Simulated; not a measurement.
Species: I, charge 0, doublet.

Wanted: first ionisation energy (I+ (triplet) against I (doublet)), in eV. UHF or UKS for unpaired electrons; spin-orbit terms are left out. Cores are frozen in correlated methods (noble-gas shells, and filled d and f shells in the p block). Past Kr the def2 sets carry scalar-relativistic core potentials. CBS(X,Y): correlation extrapolated as X^-3, Hartree-Fock from the larger set. A bracket is a step between two methods taken in the basis named. Spin-orbit terms, left out, reach several kcal/mol for Br and I, and more for heavier atoms.

CCSD(T)/CBS(def2-TZVPPD,def2-QZVPPD) + [CCSDT(Q) - CCSD(T)]/def2-QZVPPD + [CCSDTQ - CCSDT(Q)]/def2-TZVPPD gives 10.59 eV.

**Question.** How far off this value is PBE/def2-TZVPD, in which direction, and by how much do these levels differ from it: PBE0/def2-TZVPD, CCSD(T)/CBS(def2-TZVPPD,def2-QZVPPD)?

**Answer.** PBE gives 10.51 eV, 0.08 eV below it. Differences of the others: PBE0/def2-TZVPD -0.06; CCSD(T)/CBS(def2-TZVPPD,def2-QZVPPD) 0.00 eV.
